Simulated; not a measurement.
H4AlN2, SMILES `[NH2][Al-][NH2]` (charge -1, multiplicity 3).

Cartesian coordinates (Å):
SMILES: [Al-]([NH2])[NH2]
```xyz
7

N     -1.6055     0.2675    -0.1441
Al     0.0935     0.3643     0.6038
N      1.5538    -0.4686    -0.1894
H     -2.0066     1.1370    -0.4686
H     -2.3098    -0.2175     0.3951
H      2.2889     0.1359    -0.5302
H      1.9857    -1.2185     0.3334
```
Charge -1, spin multiplicity 3.

Task: Give the CASSCF energy and the corrected energy for the program with SC-NEVPT2@CASSCF(2e,2o)/aug-cc-pVTZ // PBE0-D3(BJ)/def2-TZVPD.

Result: 
```yaml
CASSCF energy: -353.2109 Ha
corrected_energy: -353.7288 Ha
```
